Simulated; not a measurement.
Two isomers of C2H5GaO: A = `C=[C](O)[GaH2]`, B = `C[C](=O)[GaH2]`.

Calculated with an electronic-structure code (gas phase, PBE0-D4/def2-TZVP geometries, no zero-point term in ΔE). CCSD(T)/CBS adds triple-zeta CCSD(T) − MP2 to the extrapolated MP2 energy (def2 sets, frozen cores). Functionals use def2-TZVPP. B3LYP here is the variant with VWN-RPA as its local correlation; programs differ in this. For Ga outer-core shells are correlated without core-valence functions, which leaves a few kJ/mol of doubt a bond. Scalar relativity is left out up to krypton. One conformer a species, not always the lowest.

A:

```xyz
9

C    -0.660   -0.746   -1.115
C    -0.418   -0.204    0.083
O    -1.340   -0.378    1.077
Ga    1.238    0.809    0.358
H    -1.563   -1.316   -1.317
H     0.054   -0.623   -1.919
H    -1.040    0.061    1.876
H     1.485    1.431    1.784
H     2.244    0.966   -0.827
```

B:

```xyz
9

C    -1.2274    0.7833   -0.1745
C     0.0969    0.3042    0.3169
O     0.7121    0.8762    1.2004
Ga    1.3272   -1.2073   -0.1083
H    -1.9672   -0.0132   -0.0484
H    -1.5445    1.6827    0.3577
H    -1.1613    0.9817   -1.2488
H     1.2531   -2.4813    0.7973
H     2.5111   -0.9264   -1.0923
```

Question: Which is lower in electronic energy at CCSD(T)/CBS, and by how much? (Estimate.)

Answer: the program gave: B, by 5.9 kcal/mol.

Question: Give E(B) − E(A) in kcal/mol with CCSD/def2-TZVPP, B3LYP, PBE0-D4, r2SCAN-D4, ωB97M-V, MP2/def2-TZVPP, B2PLYP. (Best estimate.)

Answer: The calculation gave: CCSD/def2-TZVPP -6.8, B3LYP -8.0, PBE0-D4 -7.2, r2SCAN-D4 -8.1, ωB97M-V -7.0, MP2/def2-TZVPP -6.6, B2PLYP -7.9. None reverses the order clearly.

Question: Does the order hold for the free energy at 298.15 K (harmonic terms from PBE0-D4)? (Best estimate.)

Answer: Computed: Yes: G(B) − G(A) = -7.3 kcal/mol, for one conformer each.

Largest T1 diagnostic: 0.017.

Leaving LDA and LC-ωPBE aside and taking each functional with its dispersion term where it has one, the values, not all of them listed here, spread over 2.4 kcal/mol, from revPBE-D4 to BHLYP-D4. LDA lies +2.8 kcal/mol from PBE without D4. From BLYP to BHLYP (50 % exact exchange), in def2-TZVPP and without D4, E(B) − E(A) moves by +2.4 kcal/mol.

Wall times of runs on species here (9 atoms): revPBE-D4/def2-TZVPP single point (2 runs), 2.2 to 2.5 s each; LC-wPBE/def2-TZVPP single point (2 runs), 2.8 to 3.3 s each; BHLYP-D4/def2-TZVPP single point (2 runs), 3.3 to 3.9 s each; B97M-V/def2-TZVPP single point (2 runs), 8 to 13 s each; PBE0-D4/def2-TZVP relaxation (2 runs), 34 s to 1.7 min each; PBE0-D4/def2-TZVP vibrational analysis (2 runs), 2.3 to 2.6 min each. They ran on 2 threads of AMD EPYC 7B13 or Arm Neoverse V2. The hosts were shared, and the program was a development build.
